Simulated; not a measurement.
Results of a calculation; reference values are marked as such.
The berkelium ion Bk4+, 93 electrons, occupied as [Hg] 5f7 6p5.75 6f0.25 (fractional occupations, a model configuration).

Level of theory: Dirac Kohn-Sham, PBE, spin-unpolarised, spherical densities, finite nucleus; open shells are shared between the two j in proportion to 2j + 1; Fermi nuclear charge, rms radius 5.82 fm (estimated from 0.836 A^(1/3) + 0.57 fm) (a radial shooting solver on a logarithmic mesh with Libxc functionals).

Energy parts (eV):
part                       energy
total                  -876086.90
kinetic                1104676.06
electron-nucleus      -2286342.60
Hartree                 319920.24
exchange-correlation    -14340.60

Orbitals (lengths in bohr, moments of r in powers of bohr):
orbital	occ.	eigenvalue (eV)	<1/r>	small-component weight
1s1/2	2	-131747.0	135.0	1.44e-01
2s1/2	2	-25152.57	34.58	3.44e-02
2p1/2	2	-24332.87	34.60	3.46e-02
2p3/2	4	-19336.89	24.24	2.86e-02
3s1/2	2	-6491.767	12.50	1.19e-02
3p1/2	2	-6110.308	12.43	1.19e-02
3p3/2	4	-4943.249	9.677	1.01e-02
3d3/2	4	-4338.072	9.581	9.99e-03
3d5/2	6	-4108.734	9.058	9.56e-03
4s1/2	2	-1739.343	5.367	4.41e-03
4p1/2	2	-1563.084	5.262	4.31e-03
4p3/2	4	-1250.712	4.319	3.63e-03
4d3/2	4	-970.4569	4.144	3.41e-03
4d5/2	6	-914.1049	3.960	3.25e-03
4f5/2	6	-545.0346	3.713	2.91e-03
4f7/2	8	-529.6997	3.644	2.84e-03
5s1/2	2	-431.3306	2.421	1.49e-03
5p1/2	2	-359.8362	2.311	1.39e-03
5p3/2	4	-281.0783	1.956	1.15e-03
5d3/2	4	-175.8074	1.739	9.40e-04
5d5/2	6	-163.9929	1.668	8.85e-04
5f5/2	3	-49.8924	1.196	4.86e-04
5f7/2	4	-48.1937	1.168	4.67e-04
6s1/2	2	-98.4864	1.038	3.83e-04
6p1/2	1.91667	-76.4437	0.9354	3.17e-04
6p3/2	3.83333	-62.3647	0.7933	2.43e-04
6f5/2	0.107143	-16.8087	0.3220	4.74e-05
6f7/2	0.142857	-16.6888	0.3196	4.73e-05

The highest occupied level is 6f7/2 at -16.689 eV. Summed over all electrons, <r^2> = 49.11 bohr^2, which gives a Langevin (diamagnetic) susceptibility term of -38.9 x 10^-6 cm^3/mol. The electron density at the nucleus is 9.453e+06 e/bohr^3.

The calculation behind this took 0.22 s of wall time on one thread (processor not recorded).
